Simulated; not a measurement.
Te III, configuration [Kr] 4d10 5s2 5p2.

Method: scalar-relativistic Kohn-Sham, PBE, spin-polarised, spherical densities, finite nucleus; open shells are filled with parallel spins first (spin-orbit coupling, left out, can overturn this in heavy ions); Fermi nuclear charge, rms radius 4.7423 fm; computed with a radial shooting solver on a logarithmic mesh with Libxc functionals.

Energy parts (eV):
total: -184854.836
kinetic: 193671.952
electron-nucleus: -446205.858
Hartree: 72440.616
exchange-correlation: -4761.546

Orbitals (lengths in bohr, moments of r in powers of bohr; r(max) is where P^2 peaks):
1s up: occ. 1; eigenvalue (eV) -31646.58; <r^2> 0.001048; r(max) 0.01794
1s down: occ. 1; eigenvalue (eV) -31646.51; <r^2> 0.001048; r(max) 0.01794
2s up: occ. 1; eigenvalue (eV) -4869.578; <r^2> 0.01694; r(max) 0.1014
2s down: occ. 1; eigenvalue (eV) -4869.551; <r^2> 0.01694; r(max) 0.1014
2p up: occ. 3; eigenvalue (eV) -4373.550; <r^2> 0.01340; r(max) 0.08123
2p down: occ. 3; eigenvalue (eV) -4373.497; <r^2> 0.01340; r(max) 0.08123
3s up: occ. 1; eigenvalue (eV) -984.6594; <r^2> 0.1186; r(max) 0.2926
3s down: occ. 1; eigenvalue (eV) -984.6024; <r^2> 0.1186; r(max) 0.2926
3p up: occ. 3; eigenvalue (eV) -823.3965; <r^2> 0.1189; r(max) 0.2863
3p down: occ. 3; eigenvalue (eV) -823.3312; <r^2> 0.1189; r(max) 0.2863
3d up: occ. 5; eigenvalue (eV) -579.5345; <r^2> 0.1043; r(max) 0.2379
3d down: occ. 5; eigenvalue (eV) -579.4730; <r^2> 0.1043; r(max) 0.2379
4s up: occ. 1; eigenvalue (eV) -183.7844; <r^2> 0.6606; r(max) 0.7009
4s down: occ. 1; eigenvalue (eV) -183.6427; <r^2> 0.6603; r(max) 0.7011
4p up: occ. 3; eigenvalue (eV) -133.8087; <r^2> 0.7686; r(max) 0.7379
4p down: occ. 3; eigenvalue (eV) -133.6562; <r^2> 0.7672; r(max) 0.7380
4d up: occ. 5; eigenvalue (eV) -61.0336; <r^2> 1.106; r(max) 0.8106
4d down: occ. 5; eigenvalue (eV) -60.7537; <r^2> 1.092; r(max) 0.8103
5s up: occ. 1; eigenvalue (eV) -33.4316; <r^2> 4.397; r(max) 1.763
5s down: occ. 1; eigenvalue (eV) -31.7239; <r^2> 4.367; r(max) 1.743
5p up: occ. 2; eigenvalue (eV) -23.0572; <r^2> 6.133; r(max) 2.048
5p down: occ. 0; eigenvalue (eV) -21.2525; <r^2> 6.237; r(max) 2.034

The highest occupied level is 5p up at -23.057 eV. Summed over all electrons, <r^2> = 40.06 bohr^2, which gives a Langevin (diamagnetic) susceptibility term of -31.7 x 10^-6 cm^3/mol.

The run behind this took 0.14 s of wall time on one thread (processor not recorded).
